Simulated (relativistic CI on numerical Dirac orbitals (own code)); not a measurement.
Radial Dirac CI calculation of Ts XCV.

Command:

```sh
python run_levels.py task.json out
```

Input:

```
atom Ts  Z=117  charge=94  electrons=23
nucleus A=294  rms_radius_fm=6.1289
hamiltonian dirac-coulomb  breit=on  qed=on  c_scale=1.25
orbitals kli  potential=per-configuration
slater_scale 1
correlation none
mixing on
grid step=0.0125 r_max=2
scf mixing=0.4 start=green max_iterations=150 tolerance=1e-10 node_fill=0.05
configurations
  [Ar] 3d5
end
```

Output:

```
SCF 1: [Ar] 3d5
 iter      energy (Ha)   residual   last orbital (Ha)
    1    -38054.000629   7.47e+00   -704.14761
    2    -38140.989891   4.42e+00   -636.54545
    3    -38186.417777   1.15e-01   -546.41777
    4    -38186.474277   3.87e-02   -547.39840
    5    -38186.479193   9.16e-05   -546.76507
    6    -38186.479191   2.22e-05   -546.76618
    7    -38186.479191   3.53e-07   -546.76587
    8    -38186.479191   9.32e-09   -546.76587
    9    -38186.479191   2.54e-09   -546.76587
   10    -38186.479191   1.15e-11   -546.76587
orbital energies (Ha): 2s -1693.2021  2p1/2 -1660.2562  2p3/2 -1410.7601  3s -661.8356  3p1/2 -647.6144  3p3/2 -581.8747  3d3/2 -561.1889  3d5/2 -546.7659
configuration averages (Ha): Dirac-Coulomb, Breit, QED
  3d5                         -38186.479191   45.309831   41.840319
levels: no., configuration, term, J, E (cm-1), weight
   1 3d5                    2D   5/2              0.0  0.29
   2 3d5                    6S   5/2        2874835.5  0.27
   3 3d5                    2H   11/2       3018379.2  0.48
   4 3d5                    4G   7/2        3022947.7  0.29
   5 3d5                    4D   3/2        3070552.7  0.36
   6 3d5                    2G   9/2        3122959.3  0.39
   7 3d5                    2D   5/2        3197818.7  0.43
   8 3d5                    2F   7/2        3253447.6  0.39
   9 3d5                    2S   1/2        3294933.2  0.38
  10 3d5                    2D   3/2        3564036.7  0.68
  11 3d5                    6S   5/2        5886262.3  0.41
  12 3d5                    4G   11/2       5993521.2  0.52
  13 3d5                    4D   7/2        6012986.4  0.52
  14 3d5                    4G   9/2        6032823.6  0.66
lowest total energy -38127.657080 Ha
end: converged
```

Against the reference input this run has: SCF tolerance 1e-10, speed of light × 1.25. The reference run ends at -41799.392863 Ha with Breit and QED terms. With a changed speed of light or nuclear radius the levels are not those of the real ion, and the QED model is not rescaled.
